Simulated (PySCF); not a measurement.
# C₆ coefficients of unlike pairs at PBE

Calculated with PySCF 2.14 from the dipole response of each species, C₆(A,B) = (3/π) ∫ α_A(iu) α_B(iu) du, in atomic units, from isotropic polarisabilities. For ions this is the dispersion term alone; charge-induced terms of lower order in 1/R come first.

```json
{"species": "In⁺", "configuration": "[Kr] 4d10 5s2 (1S)", "basis": "aug-cc-pV5Z-PP with ECP28MDF (8s8p6d4f3g2h)", "relativity": "core potential", "α (bohr³)": "23.43", "C₆ (like pair)": "158.8"}
{"species": "Au⁺", "configuration": "[Xe] 4f14 5d10 (1S)", "basis": "def2-QZVPPD with the def2 core potential (60 electrons) (7s5p4d4f2g)", "relativity": "core potential", "α (bohr³)": "14.23", "C₆ (like pair)": "106.2"}
{"species": "Fe⁺", "configuration": "[Ar] 3d6 4s1 (6D)", "basis": "x2c-TZVPPall with one added diffuse shell each of s, p, d, f type (7s6p5d3f1g)", "relativity": "spin-free X2C", "α (bohr³)": "24.93", "C₆ (like pair)": "125.1"}
{"species": "Rn", "configuration": "[Rn] (1S)", "basis": "aug-cc-pVQZ-DK3 (10s9p7d4f2g)", "relativity": "spin-free X2C", "α (bohr³)": "35.65", "C₆ (like pair)": "438.7"}
```

(1) Estimate C₆ for Au⁺ with In⁺.

No spin-orbit coupling is included.

The other pairs:

```json
{"pair": "Rn, Au⁺", "C₆": "210.4"}
{"pair": "Rn, In⁺", "C₆": "263.2"}
{"pair": "Fe⁺, Au⁺", "C₆": "106.4"}
{"pair": "Fe⁺, In⁺", "C₆": "139.4"}
{"pair": "Rn, Fe⁺", "C₆": "229.0"}
```

Results:

(1) The integral gives 125.6. The combination rule 2 C_A C_B / (C_A α_B/α_A + C_B α_A/α_B) gives 124.3 and the geometric mean 129.9.
